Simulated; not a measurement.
Program: an electronic-structure code.

input.yaml

```yaml
crystal:
  periodic: [false, false, false]
  atoms:
    - { symbol: Ta, position_ang: [-0.361938, 0.013468, 0.143448] }
    - { symbol: O, position_ang: [1.397794, -0.797551, 0.16528] }
    - { symbol: H, position_ang: [1.936626, -0.819967, 0.980943] }
    - { symbol: Cl, position_ang: [0.090251, 0.324841, 2.479287] }
    - { symbol: Cl, position_ang: [-0.234363, -0.024713, -2.183464] }
    - { symbol: O, position_ang: [-0.96434, 1.805492, 0.153948] }
    - { symbol: H, position_ang: [-0.823074, 2.57562, 0.734016] }
    - { symbol: Cl, position_ang: [-2.087483, -1.477772, 0.406008] }
    - { symbol: Br, position_ang: [3.153946, -2.515051, -2.09359] }
    - { symbol: H, position_ang: [2.354579, -1.743467, -1.150675] }
magnetization:
  spin_polarized: true
  initial_magnetization: 1
basis:
  gaussian: { orbitals: def2-SVP }
hamiltonian:
  xc: pbe
neb:
  order_check: false
  images: 7
  f_tol: 0.05
  max_iterations: 8
  final_atoms:
    - { symbol: Ta, position_ang: [-0.2383028, -0.60302929, -0.05971427] }
    - { symbol: O, position_ang: [1.99163787, 0.1943725, -0.06038687] }
    - { symbol: H, position_ang: [2.30171833, 0.04014937, 0.85950795] }
    - { symbol: Cl, position_ang: [0.42893004, -1.08876635, 2.17184124] }
    - { symbol: Cl, position_ang: [-0.16711784, 0.14371746, -2.30704287] }
    - { symbol: O, position_ang: [-0.5919477, 1.19519269, 0.41840393] }
    - { symbol: H, position_ang: [-0.41195855, 2.08365038, 0.06193968] }
    - { symbol: Cl, position_ang: [-2.35239334, -1.48608145, 0.02605833] }
    - { symbol: Br, position_ang: [1.0029365, -2.68771411, -0.87286341] }
    - { symbol: H, position_ang: [2.49849548, -0.45059121, -0.60254273] }
  initial_path:
    images:
      - { positions_ang: [[-0.361938, 0.013468, 0.143448], [1.397794, -0.797551, 0.16528], [1.936626, -0.819967, 0.980943], [0.090251, 0.324841, 2.479287], [-0.234363, -0.024713, -2.183464], [-0.96434, 1.805492, 0.153948], [-0.823074, 2.57562, 0.734016], [-2.087483, -1.477772, 0.406008], [3.153946, -2.515051, -2.09359], [2.354579, -1.743467, -1.150675]] }
      - { positions_ang: [[-0.26370455, 0.02207074, 0.10261534], [1.64389338, -0.65271398, 0.15251084], [2.10529803, -0.81359259, 0.96353474], [0.0393105, 0.24698387, 2.47087667], [-0.1318966, 0.00205161, -2.25895074], [-0.91733795, 1.82895435, 0.10513135], [-0.93915491, 2.44526724, 0.75448564], [-1.92366956, -1.59301236, 0.27115222], [2.55629618, -2.50083169, -1.91849061], [2.29296348, -1.6442772, -1.00766445]] }
      - { positions_ang: [[-0.16547111, 0.03067349, 0.06178268], [1.88999276, -0.50787695, 0.13974169], [2.27397006, -0.80721818, 0.94612649], [-0.01163001, 0.16912674, 2.46246633], [-0.0294302, 0.02881623, -2.33443748], [-0.87033589, 1.85241671, 0.0563147], [-1.05523581, 2.31491449, 0.77495527], [-1.75985612, -1.70825272, 0.13629644], [1.95864637, -2.48661238, -1.74339121], [2.23134795, -1.54508741, -0.86465391]] }
      - { positions_ang: [[-0.06723766, 0.03927623, 0.02095001], [2.13609214, -0.36303993, 0.12697253], [2.44264209, -0.80084378, 0.92871823], [-0.06257051, 0.09126962, 2.454056], [0.07303619, 0.05558084, -2.40992422], [-0.82333384, 1.87587906, 0.00749806], [-1.17131672, 2.18456173, 0.79542491], [-1.59604268, -1.82349308, 0.00144066], [1.36099655, -2.47239308, -1.56829182], [2.16973243, -1.44589761, -0.72164336]] }
      - { positions_ang: [[0.03099579, 0.04787897, -0.01988265], [2.38219152, -0.21820291, 0.11420337], [2.61131412, -0.79446937, 0.91130997], [-0.11351101, 0.01341249, 2.44564566], [0.17550259, 0.08234545, -2.48541096], [-0.77633178, 1.89934142, -0.04131859], [-1.28739763, 2.05420898, 0.81589454], [-1.43222924, -1.93873344, -0.13341511], [0.76334673, -2.45817377, -1.39319242], [2.10811691, -1.34670782, -0.57863282]] }
      - { positions_ang: [[-0.03632886, -0.11484809, -0.02984055], [2.28455311, -0.11505906, 0.07055581], [2.53391518, -0.58581468, 0.89835947], [0.02209925, -0.26213222, 2.37719456], [0.08984748, 0.09768845, -2.44081894], [-0.73023576, 1.72330423, 0.07361204], [-1.06853786, 2.06156933, 0.62740583], [-1.66227027, -1.82557044, -0.09354675], [0.82324418, -2.51555885, -1.26311017], [2.20571155, -1.12267867, -0.5846103]] }
      - { positions_ang: [[-0.1036535, -0.27757516, -0.03979846], [2.18691469, -0.0119152, 0.02690825], [2.45651623, -0.37716, 0.88540896], [0.15770951, -0.53767693, 2.30874345], [0.00419238, 0.11303145, -2.39622691], [-0.68413974, 1.54726705, 0.18854267], [-0.84967809, 2.06892968, 0.43891711], [-1.89231129, -1.71240744, -0.05367839], [0.88314162, -2.57294394, -1.13302791], [2.3033062, -0.89864951, -0.59058777]] }
      - { positions_ang: [[-0.17097815, -0.44030223, -0.04975636], [2.08927628, 0.09122865, -0.01673931], [2.37911728, -0.16850531, 0.87245846], [0.29331978, -0.81322164, 2.24029234], [-0.08146273, 0.12837446, -2.35163489], [-0.63804372, 1.37122987, 0.3034733], [-0.63081832, 2.07629003, 0.2504284], [-2.12235232, -1.59924444, -0.01381003], [0.94303906, -2.63032902, -1.00294566], [2.40090084, -0.67462036, -0.59656525]] }
      - { positions_ang: [[-0.2383028, -0.60302929, -0.05971427], [1.99163787, 0.1943725, -0.06038687], [2.30171833, 0.04014937, 0.85950795], [0.42893004, -1.08876635, 2.17184124], [-0.16711784, 0.14371746, -2.30704287], [-0.5919477, 1.19519269, 0.41840393], [-0.41195855, 2.08365038, 0.06193968], [-2.35239334, -1.48608145, 0.02605833], [1.0029365, -2.68771411, -0.87286341], [2.49849548, -0.45059121, -0.60254273]] }
```

Command:

```bash
$ dft run input.yaml --threads 4 --pin off --max-ram 5120MiB --backend cpu --events-out ev --progress --plain --runs-dir out
```

Question: What happens when this is run?

Answer: The program refused the input.

```
Error: a molecule whose nuclei and cores have a total charge of 118 cannot have a net charge of 0 together with 1 unpaired electrons
```

The PBE/def2-SVP path search behind this (10 atoms in its input) lasted 0.06 s of wall time on 4 threads of Intel Xeon Platinum 8259CL (Skylake/Cascade Lake), with a peak memory of 0.051 GiB. The host was shared, and the program was a development build.
